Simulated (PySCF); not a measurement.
## How the electrostatic solvation energy scales with the dielectric constant

System: H$_{4}$BeOSSi (SMILES [SiH3][O][Be][SH]), singlet, at a GFN2-xTB geometry (such geometries of metal compounds can be far from the true shape). Level: B3LYP/6-31G* (PySCF). Sums are taken with unrounded values, so a last digit can differ.

IEF-PCM at a fixed geometry gives E(solvent) - E(gas) = -4.71 kcal/mol in acetonitrile (ε = 35.688). Other solvents: methanol (ε = 32.613), tetrahydrofuran (ε = 7.4257), chloroform (ε = 4.7113).

Task: Estimate the other solvents by scaling with f(ε) = (ε - 1)/(2ε + 1) (Onsager, for a dipole).

Result: f = 0.4793 for acetonitrile; each estimate is -4.71 × f(ε)/0.4793.
| solvent | f(ε) | estimate (kcal/mol) | IEF-PCM run (kcal/mol) |
|---|---|---|---|
| methanol | 0.4774 | -4.70 | -4.69 |
| tetrahydrofuran | 0.4054 | -3.99 | -3.87 |
| chloroform | 0.3561 | -3.50 | -3.34 |
The scaling leaves out higher multipoles, the cavity's shape and the solute's polarisation. Cavity and dispersion terms are in neither column.
